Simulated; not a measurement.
A set of 12 reactions (group exchange), with CCSD(T)/CBS values in kJ/mol:

```json
{"reaction": "`CS[SiH](F)S` + `BN[SiH2]C` → `CBN[SiH2]C` + `F[SiH](S)S`", "ΔE": "-53.4"}
{"reaction": "`S[SiH2][TeH]` + `C1=NC1` → `[TeH]C1=NC1` + `[SiH3]S`", "ΔE": "74.1"}
{"reaction": "`CO[Si](C)(O)Br` + `CCCCCCCO` → `CCCCCCCCO` + `CO[SiH](O)Br`", "ΔE": "64.1"}
{"reaction": "`[Li][Br]` + `[F][Ag]` → `[Li][Ag]` + `FBr`", "ΔE": "318.7"}
{"reaction": "`[SH][Ti]([Cl])([Cl])[Cl]` + `FCCCS` → `[SH][Ti]([SH])([Cl])[Cl]` + `FCCCCl`", "ΔE": "58.3"}
{"reaction": "`OB[SiH]1C[SiH2]1` + CH₄ → `CB[SiH]1C[SiH2]1` + H₂O", "ΔE": "98.0"}
{"reaction": "`CCCCC(=O)O` + `[SiH3][GeH2][Cl]` → `[CH3][GeH]([SiH3])[Cl]` + `CCCC(=O)O`", "ΔE": "-36.6"}
{"reaction": "`CC(O)[SeH]` + `[SeH][SiH]([SeH])[SeH]` → `[SeH][Si]([SeH])([SeH])[SeH]` + `CCO`", "ΔE": "-109.1"}
{"reaction": "`N#CB(C#N)C#N` + CH₄ → `CB(C#N)C#N` + `C#N`", "ΔE": "5.1"}
{"reaction": "`BS[SiH2][SiH2]C` + CH₄ → `BS[SiH2]C` + `C[SiH3]`", "ΔE": "5.5"}
{"reaction": "`CC(F)[SiH2][SiH3]` + `COB(C)F` → `CCOB(C)F` + `FC[SiH2][SiH3]`", "ΔE": "-5.2"}
{"reaction": "`O[Si](O)(F)Cl` + `[SiH3]Cl` → `O[Si](O)(Cl)[SiH2]Cl` + H–F", "ΔE": "156.4"}
```

Computed with an electronic-structure code on PBE0-D4/def2-TZVP structures; ΔE is electronic, products minus reactants. CCSD(T)/CBS is the MP2 limit (def2-TZVPP, def2-QZVPP) plus CCSD(T) − MP2 in def2-TZVPP, frozen cores. This one scheme is used for every species. DFT in def2-TZVPP. B3LYP here is the variant with VWN-RPA as its local correlation; programs differ in this. def2 core potentials past Kr. For Ag, Br, Ge, Li, Se, Te, Ti outer-core shells are correlated without core-valence functions, which leaves a few kJ/mol of doubt a bond. Scalar relativity is left out up to krypton. One conformer a species, not always the lowest.

Give the mean, mean absolute and largest difference (level minus CCSD(T)/CBS, kJ/mol) for: r2SCAN-D4, PBE0-D4, ωB97M-V, B2PLYP, PBE, r2SCAN, PBE0, B3LYP, HF/def2-TZVPP, SCS-MP2/def2-TZVPP, CCSD/def2-TZVPP, CCSD(T)/def2-TZVPP, HF/def2-QZVPP, HF/CBS(def2). (An estimate is asked.)

The program gave:
```json
{"level": "r2SCAN-D4", "mean": "0.9", "mean absolute": "3.4", "largest": "6.9"}
{"level": "PBE0-D4", "mean": "-1.3", "mean absolute": "4.4", "largest": "-15.4"}
{"level": "ωB97M-V", "mean": "2.0", "mean absolute": "3.5", "largest": "9.6"}
{"level": "B2PLYP", "mean": "1.6", "mean absolute": "5.3", "largest": "16.6"}
{"level": "PBE", "mean": "-3.9", "mean absolute": "8.0", "largest": "-43.4"}
{"level": "r2SCAN", "mean": "1.1", "mean absolute": "3.6", "largest": "6.9"}
{"level": "PBE0", "mean": "-0.3", "mean absolute": "2.8", "largest": "-9.4"}
{"level": "B3LYP", "mean": "1.7", "mean absolute": "7.8", "largest": "24.4"}
{"level": "HF/def2-TZVPP", "mean": "14.9", "mean absolute": "19.3", "largest": "73.8"}
{"level": "SCS-MP2/def2-TZVPP", "mean": "1.2", "mean absolute": "5.0", "largest": "12.4"}
{"level": "CCSD/def2-TZVPP", "mean": "2.1", "mean absolute": "4.5", "largest": "14.3"}
{"level": "CCSD(T)/def2-TZVPP", "mean": "-0.1", "mean absolute": "3.0", "largest": "-6.9"}
{"level": "HF/def2-QZVPP", "mean": "15.4", "mean absolute": "20.1", "largest": "77.3"}
{"level": "HF/CBS(def2)", "mean": "15.5", "mean absolute": "20.2", "largest": "77.8"}
```

The largest T1 diagnostic in the set is 0.028, for `[Li][Ag]` (customary mark 0.02).

CCSD(T)/CBS is a level of theory with its own doubt, and the functionals carry their triple-zeta basis error, so these figures describe this set and don't rank the functionals.

Wall-clock times of runs on species here (2 to 27 atoms): PBE0-D4/def2-TZVPP single point (46 runs), 0.15 to 9 s each on 2 to 4 threads, plus one NVIDIA H100 GPU for 8 of the runs; r2SCAN-D4/def2-TZVPP single point (46 runs), 0.45 to 11 s each on 2 to 4 threads, plus one NVIDIA H100 GPU for 8 of the runs; B97M-V/def2-TZVPP single point (31 runs), 0.45 to 20 s each on 2 to 4 threads, plus one NVIDIA H100 GPU for 3 of the runs; MP2/def2-QZVPP single point (34 runs), 3 to 40 s each on 2 to 4 threads, plus one NVIDIA H100 GPU for 10 of the runs; PBE0-D4/def2-TZVP relaxation (46 runs), 0.76 to 93 s each on 2 to 4 threads, plus one NVIDIA H100 GPU for 11 of the runs; PBE0-D4/def2-TZVP vibrational analysis (29 runs), 0.8 s to 3.8 min each on 2 to 4 threads, plus one NVIDIA H100 GPU for one of the runs. They ran on various AMD EPYC, Arm Neoverse and Intel Xeon processors (where recorded). Some hosts and some GPUs were shared, and the program was a development build.
